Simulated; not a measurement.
Consider the cleavage of the Si–Si bond: `[SiH3][SiH]1OC[SiH2]1` + `CB(N)O` → `CB(N)O[SiH3]` + `C1O[SiH2][SiH2]1`.

Computed with an electronic-structure code on PBE0-D4/def2-TZVP structures; ΔE is electronic, products minus reactants. CBS: MP2 limit from def2 TZ/QZ plus the TZ coupled-cluster correction, frozen cores. This one scheme is used for every species. DFT in def2-TZVPP. Each species was taken in one conformer, which may not be the lowest.

CCSD(T)/CBS gives -0.91 eV.

Task: Another level gave -0.86 eV. Which?
A. BHLYP-D4/def2-TZVPP
B. PBE-QIDH/def2-TZVPP
C. PBE/def2-TZVPP
D. B2PLYP/def2-TZVPP

Result: B. PBE-QIDH -0.86, BHLYP-D4 -1.01, PBE -0.63, B2PLYP -0.95 eV.

Largest T1 diagnostic among the species: 0.014.

In def2-TZVPP, CCSD(T) changes the Hartree–Fock value by +0.26 eV (the triples alone add +0.04 eV) and MP2 changes it by +0.19 eV. From BLYP to BHLYP (50 % exact exchange), in def2-TZVPP and without D4, ΔE moves by −0.19 eV. At CCSD(T), def2-SVP lies +0.07 eV from the extrapolated value and def2-TZVPP −0.00 eV.

CCSD(T)/CBS has its own doubt, a few kJ/mol and more with outer-core shells, so smaller differences from it don't rank the levels.

Wall-clock times of runs on species here: CCSD(T)/def2-TZVPP single point (4 runs), 37 s to 4.7 min each. They ran on 2 to 4 threads of Arm Neoverse V1 (where recorded), plus one NVIDIA H100 GPU for one of the runs. Some shared hosts and GPUs; development build.
